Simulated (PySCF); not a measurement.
## Ce(CN)4 at several levels of theory

Computed with PySCF 2.14.0 (density fitting, no spin-orbit coupling) at the geometry relaxed with r2SCAN:

```xyz
9
Ce(CN)4 (singlet)
Ce    0.0000    0.0000    0.0000
C     1.3542    1.3542    1.3542
N     2.0312    2.0312    2.0312
C    -1.3542   -1.3542    1.3542
N    -2.0312   -2.0312    2.0312
C     1.3542   -1.3542   -1.3542
N     2.0312   -2.0312   -2.0312
C    -1.3542    1.3542   -1.3542
N    -2.0312    2.0312   -2.0312
```

```json
{"level": "r2SCAN", "basis": "Ce lcecp-2-SVP with ECP46, C def2-SVP, N def2-SVP", "state": "singlet", "HOMO (eV)": "–", "gap (eV)": "–", "charge on Ce1 (e)": "1.80", "population of f-type functions on Ce1 (polarisation alone where 4f lies in the core)": "0.08", "dipole about the centre of mass (D)": "0.00", "largest force component (eV/Å)": "0.01"}
{"level": "CAM-B3LYP", "basis": "the same", "state": "singlet", "HOMO (eV)": "–", "gap (eV)": "–", "charge on Ce1 (e)": "1.85", "population of f-type functions on Ce1 (polarisation alone where 4f lies in the core)": "0.08", "dipole about the centre of mass (D)": "0.00", "largest force component (eV/Å)": "0.75"}
{"level": "TPSS", "basis": "the same", "state": "singlet", "HOMO (eV)": "–", "gap (eV)": "–", "charge on Ce1 (e)": "1.77", "population of f-type functions on Ce1 (polarisation alone where 4f lies in the core)": "0.07", "dipole about the centre of mass (D)": "0.00", "largest force component (eV/Å)": "0.39"}
{"level": "B3LYP", "basis": "the same", "state": "singlet", "HOMO (eV)": "–", "gap (eV)": "–", "charge on Ce1 (e)": "1.74", "population of f-type functions on Ce1 (polarisation alone where 4f lies in the core)": "0.08", "dipole about the centre of mass (D)": "0.00", "largest force component (eV/Å)": "0.30"}
{"level": "r2SCAN", "basis": "Ce lcecp-2-TZVP with ECP46, C def2-TZVP, N def2-TZVP", "state": "singlet", "HOMO (eV)": "–", "gap (eV)": "–", "charge on Ce1 (e)": "2.00", "population of f-type functions on Ce1 (polarisation alone where 4f lies in the core)": "0.07", "dipole about the centre of mass (D)": "0.00", "largest force component (eV/Å)": "0.57"}
{"level": "r2SCAN", "basis": "Ce x2c-SVPall, C x2c-SVPall, N x2c-SVPall", "state": "singlet", "HOMO (eV)": "-9.39", "gap (eV)": "1.56", "charge on Ce1 (e)": "1.14", "population of f-type functions on Ce1 (polarisation alone where 4f lies in the core)": "0.92", "dipole about the centre of mass (D)": "0.00", "largest force component (eV/Å)": "0.13"}
```

In the lcecp rows the 4f levels are missing from HOMO and gap, and the state counts the valence alone.

Charges are Mulliken's, which hang on the basis. The relaxation used the grid (50, 194), these runs (75, 302) or, all-electron (x2c bases, spin-free X2C Hamiltonian), (99, 590).

Q: What does revPBE with Ce lcecp-2-SVP with ECP46, C def2-SVP, N def2-SVP give here?

A: state singlet, charge on Ce1 (e) 1.65, population of f-type functions on Ce1 (polarisation alone where 4f lies in the core) 0.08, dipole about the centre of mass (D) 0.00, largest force component (eV/Å) 0.75. Time: 22 s on 4 threads of AMD EPYC (Zen 3), with other jobs on the host, from an already converged density.

No frequency check is given that shows the relaxed geometry to be a minimum.
